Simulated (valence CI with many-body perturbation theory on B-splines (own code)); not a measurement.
**Energy levels of Lr52+**

Computed by relativistic CI+MBPT: five valence electrons over a frozen Dirac-Fock core [Kr] 4d10, radial functions for each j: 7 s, 7 p, 7 d, 7 f, 4 g, 2 h, with the one-electron correlation potential Σ1, the two-electron term Σ2, the three-electron term Σ3, Breit, model QED; selected CI, second order for the rest (own B-spline code, finite nucleus).

The last digits are not significant, and no measured levels were compared; by estimate large intervals hold to a few tenths of a per cent, small ones and those within an open d or f shell to about a per cent. Among the levels kept, up to 500 cm⁻¹ of a level comes from second order outside the variational space, and about a tenth of that is noise between levels of different J, which matters for small intervals. Only levels of the ground parity were solved; by the run's estimate the other parity begins above the list, which can be wrong where configurations are misplaced.

Levels 1 to 45 of 50, with energies above the lowest level, (4f5/2^5) J=5/2. "Leading %" is the weight of the configuration and term that name the level; weights of strongly mixed levels are sums over their largest components and can fall short. In the jj column 3d3/2^4 stands for four electrons in 3d with j = 3/2.

| No. | Configuration | Term | J | E (cm⁻¹) | Leading % | Second component | Leading jj | g |
| --- | --- | --- | --- | --- | --- | --- | --- | --- |
| 1 | 4f5 | 4G° | 5/2 | 0 | 35 | 22 % 4f5 2F° | 4f5/2^5 (97 %) | 0.759 |
| 2 | 4f5 | 6H° | 7/2 | 179340 | 39 | 38 % 4f5 4G° | 4f5/2^4 4f7/2 (97 %) | 0.976 |
| 3 | 4f5 | 6H° | 5/2 | 192070 | 31 | 15 % 4f5 4D° | 4f5/2^4 4f7/2 (95 %) | 0.907 |
| 4 | 4f5 | 4F° | 3/2 | 199900 | 38 | 30 % 4f5 6F° | 4f5/2^4 4f7/2 (98 %) | 0.834 |
| 5 | 4f5 | 4D° | 1/2 | 217390 | 36 | 35 % 4f5 6F° | 4f5/2^4 4f7/2 (95 %) | -0.046 |
| 6 | 4f5 | 2L° | 15/2 | 224690 | 29 | 23 % 4f5 2K° | 4f5/2^4 4f7/2 (98 %) | 0.988 |
| 7 | 4f5 | 2H° | 9/2 | 232170 | 22 | 21 % 4f5 6H° | 4f5/2^4 4f7/2 (92 %) | 1.001 |
| 8 | 4f5 | 4I° | 11/2 | 245140 | 20 | 19 % 4f5 2I° | 4f5/2^4 4f7/2 (94 %) | 0.996 |
| 9 | 4f5 | 2K° | 13/2 | 251000 | 22 | 21 % 4f5 4L° | 4f5/2^4 4f7/2 (94 %) | 0.988 |
| 10 | 4f5 | 2G° | 7/2 | 265420 | 18 | 16 % 4f5 6F° | 4f5/2^4 4f7/2 (86 %) | 1.060 |
| 11 | 4f5 | 2G° | 9/2 | 289260 | 17 | 17 % 4f5 2H° | 4f5/2^4 4f7/2 (87 %) | 1.067 |
| 12 | 4f5 | 2D° | 5/2 | 307150 | 18 | 17 % 4f5 4P° | 4f5/2^4 4f7/2 (90 %) | 1.234 |
| 13 | 4f5 | 2H° | 11/2 | 318370 | 24 | 22 % 4f5 4G° | 4f5/2^4 4f7/2 (87 %) | 1.093 |
| 14 | 4f5 | 4P° | 3/2 | 328470 | 26 | 20 % 4f5 2P° | 4f5/2^4 4f7/2 (95 %) | 1.482 |
| 15 | 4f5 | 6H° | 9/2 | 391230 | 37 | 18 % 4f5 4G° | 4f5/2^3 4f7/2^2 (92 %) | 1.033 |
| 16 | 4f5 | 6F° | 5/2 | 400450 | 34 | 24 % 4f5 2F° | 4f5/2^3 4f7/2^2 (95 %) | 0.913 |
| 17 | 4f5 | 4M° | 15/2 | 409080 | 35 | 32 % 4f5 4I° | 4f5/2^3 4f7/2^2 (98 %) | 1.053 |
| 18 | 4f5 | 4F° | 3/2 | 412650 | 46 | 32 % 4f5 6F° | 4f5/2^3 4f7/2^2 (97 %) | 0.764 |
| 19 | 4f5 | 6H° | 11/2 | 413570 | 41 | 25 % 4f5 4K° | 4f5/2^3 4f7/2^2 (90 %) | 1.042 |
| 20 | 4f5 | 6F° | 7/2 | 413840 | 21 | 21 % 4f5 2G° | 4f5/2^3 4f7/2^2 (87 %) | 1.057 |
| 21 | 4f5 | 2P° | 1/2 | 417180 | 50 | 44 % 4f5 6F° | 4f5/2^3 4f7/2^2 (94 %) | 0.192 |
| 22 | 4f5 | 4D° | 7/2 | 420320 | 27 | 20 % 4f5 2F° | 4f5/2^4 4f7/2 (81 %) | 1.247 |
| 23 | 4f5 | 4L° | 13/2 | 420590 | 31 | 30 % 4f5 6H° | 4f5/2^3 4f7/2^2 (92 %) | 1.046 |
| 24 | 4f5 | 4M° | 17/2 | 425950 | 52 | 20 % 4f5 2L° | 4f5/2^3 4f7/2^2 (99 %) | 1.016 |
| 25 | 4f5 | 4F° | 5/2 | 439460 | 17 | 16 % 4f5 4P° | 4f5/2^3 4f7/2^2 (88 %) | 1.153 |
| 26 | 4f5 | 4G° | 7/2 | 443720 | 37 | 15 % 4f5 4H° | 4f5/2^3 4f7/2^2 (92 %) | 0.985 |
| 27 | 4f5 | 6F° | 9/2 | 447970 | 28 | 23 % 4f5 4I° | 4f5/2^3 4f7/2^2 (87 %) | 1.078 |
| 28 | 4f5 | 4L° | 15/2 | 454380 | 48 | 22 % 4f5 4K° | 4f5/2^3 4f7/2^2 (97 %) | 1.002 |
| 29 | 4f5 | 2N° | 19/2 | 456930 | 37 | 28 % 4f5 4M° | 4f5/2^3 4f7/2^2 (96 %) | 1.025 |
| 30 | 4f5 | 2N° | 21/2 | 457930 | 47 | 34 % 4f5 2O° | 4f5/2^3 4f7/2^2 (98 %) | 1.027 |
| 31 | 4f5 | 4H° | 9/2 | 458130 | 34 | 22 % 4f5 4G° | 4f5/2^3 4f7/2^2 (94 %) | 1.034 |
| 32 | 4f5 | 4P° | 3/2 | 458350 | 38 | 21 % 4f5 6P° | 4f5/2^3 4f7/2^2 (95 %) | 1.576 |
| 33 | 4f5 | 2M° | 17/2 | 464000 | 52 | 28 % 4f5 2L° | 4f5/2^3 4f7/2^2 (98 %) | 0.996 |
| 34 | 4f5 | 2H° | 11/2 | 464470 | 24 | 24 % 4f5 4I° | 4f5/2^3 4f7/2^2 (95 %) | 1.012 |
| 35 | 4f5 | 4K° | 13/2 | 465760 | 34 | 25 % 4f5 2K° | 4f5/2^3 4f7/2^2 (97 %) | 1.000 |
| 36 | 4f5 | 2K° | 13/2 | 471100 | 33 | 21 % 4f5 4K° | 4f5/2^3 4f7/2^2 (97 %) | 1.012 |
| 37 | 4f5 | 6F° | 11/2 | 480230 | 27 | 22 % 4f5 2I° | 4f5/2^3 4f7/2^2 (81 %) | 1.118 |
| 38 | 4f5 | 4I° | 9/2 | 480360 | 22 | 22 % 4f5 4F° | 4f5/2^3 4f7/2^2 (95 %) | 1.047 |
| 39 | 4f5 | 4G° | 5/2 | 484020 | 38 | 27 % 4f5 4F° | 4f5/2^3 4f7/2^2 (93 %) | 0.846 |
| 40 | 4f5 | 2K° | 15/2 | 496040 | 40 | 23 % 4f5 4I° | 4f5/2^3 4f7/2^2 (96 %) | 1.064 |
| 41 | 4f5 | 2F° | 7/2 | 498230 | 23 | 23 % 4f5 4D° | 4f5/2^3 4f7/2^2 (90 %) | 1.127 |
| 42 | 4f5 | 4G° | 5/2 | 502970 | 41 | 22 % 4f5 6P° | 4f5/2^3 4f7/2^2 (95 %) | 1.081 |
| 43 | 4f5 | 2H° | 11/2 | 507680 | 36 | 22 % 4f5 2I° | 4f5/2^3 4f7/2^2 (95 %) | 0.987 |
| 44 | 4f5 | 2D° | 3/2 | 513920 | 29 | 18 % 4f5 4F° | 4f5/2^3 4f7/2^2 (96 %) | 1.243 |
| 45 | 4f5 | 4H° | 7/2 | 514110 | 33 | 28 % 4f5 2G° | 4f5/2^3 4f7/2^2 (94 %) | 0.889 |

Where two levels of one J and parity lie close, their mixing, g and order are uncertain.

The ionisation energy to 4f4 3H_4 of the next ion comes out as 2945.3 eV (NIST: 2860 ± 150 eV (theoretical)). All 50 levels together are meant to be complete up to 543210 cm⁻¹.

Time and hardware: the run behind this needed 8.1 min of wall time on one thread of Arm Neoverse V1. The host was shared with other jobs.
